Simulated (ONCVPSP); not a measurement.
**Debugging a pseudopotential input (Pu (Z = 94), ONCVPSP 4.0.1)**

Command:

```bash
oncvpspr.x < Pu.dat > Pu.out
```

Input:

```
# ATOM AND REFERENCE CONFIGURATION
# atsym  z   nc   nv     iexc    psfile
  Pu 94.00   13    5        4      upf
#
#   n    l    f
    1    0    2.00
    2    0    2.00
    2    1    6.00
    3    0    2.00
    3    1    6.00
    3    2   10.00
    4    0    2.00
    4    1    6.00
    4    2   10.00
    4    3   14.00
    5    0    2.00
    5    1    6.00
    5    2   10.00
    5    3    5.00
    6    0    2.00
    6    1    6.00
    6    2    1.00
    7    0    2.00
#
# PSEUDOPOTENTIAL AND OPTIMIZATION
# lmax
    3
#
#   l,   rc,      ep,       ncon, nbas, qcut
    0    2.25    0.00    4    8    5.20
    1    1.65    0.00    4    7    6.00
    2    3.25    0.00    4    9    5.70
    3    1.35    0.00    4    8    0.30
#
# LOCAL POTENTIAL
# lloc, lpopt,  rc(5),   dvloc0
    4    5    1.35    0.00
#
# VANDERBILT-KLEINMAN-BYLANDER PROJECTORs
# l, nproj, debl
    0    2    3.70
    1    3    3.50
    2    2    0.30
    3    3    1.20
#
# MODEL CORE CHARGE
# icmod, fcfact, rcfact
    3    4.00    1.20
#
# LOG DERIVATIVE ANALYSIS
# epsh1, epsh2, depsh
   -3.00    5.00    0.02
#
# OUTPUT GRID
# rlmax, drl
    6.00    0.01
#
# TEST CONFIGURATIONS
# ncnf
    4
# nvcnf
#   n    l    f
    5
    5    3    6.00
    6    0    2.00
    6    1    6.00
    6    2    0.00
    7    0    2.00
#
    5
    5    3    6.00
    6    0    2.00
    6    1    6.00
    6    2    0.00
    7    0    1.00
#
    5
    5    3    6.00
    6    0    2.00
    6    1    6.00
    6    2    0.00
    7    0    0.00
#
    6
    5    3    6.00
    6    0    2.00
    6    1    6.00
    6    2    0.00
    7    0    1.00
    7    1    1.00
#
```

This is an input that runs to its end, with one change: qcut of l = 3 set to 0.30. The unchanged file is no sound one. Note: ghosts flagged at negative energy: s at -68.8 eV, p3/2 at -245.7 eV; GHOST(+) flagged for d3/2 at 88.7 eV, p1/2 at 269.7 eV, f7/2 at 276.7 eV. A true bound ghost makes a file unfit for plane-wave use.

Task: How does the run end?

Result: The program stops during the generation: "ERROR pspot: first pseudo wave function has node, program will stop".

```
         Ha          eV             Ha
         0.01000     0.27211        4.10
         0.00100     0.02721        5.88
         0.00010     0.00272        7.50
         0.00001     0.00027        8.99

Calculating optimized projector #   2

 for l=   2

    Fraction of norm inside rc  0.180657
    Optimizing pswf for qcut=   5.71 a_B^-1,  ecut=  16.28 Ha
    Residual kinetic energy error=  2.27D-10 Ha

    Energy error per electron        Cutoff
         Ha          eV             Ha
         0.01000     0.27211        3.79
         0.00100     0.02721        5.54
         0.00010     0.00272        7.06
         0.00001     0.00027        8.39

   Wellstate for l =  3  n =  6 kap= -4
     eigenvalue =   1.0334
     asymptotic potential =   1.5334
     half-point radius =  3.5705

   Wellstate for l =  3  n =  7 kap= -4
     eigenvalue =   2.2334
     asymptotic potential =   2.7334
     half-point radius =  3.7550

Calculating optimized projector #   1

 for l=   3

    Fraction of norm inside rc  0.588217
    Optimizing pswf for qcut=   0.31 a_B^-1,  ecut=   0.05 Ha
    Residual kinetic energy error=  5.93D+00 Ha
 ERROR pspot:  first pseudo wave function has node,          program will stop
 ERROR pspot: try changing psp parameters for this l
```

Of two timed runs behind this (1 unconverged or failed), the shorter lasted 2.5 s of wall time and the longer 10 s, on one thread (processor not recorded).
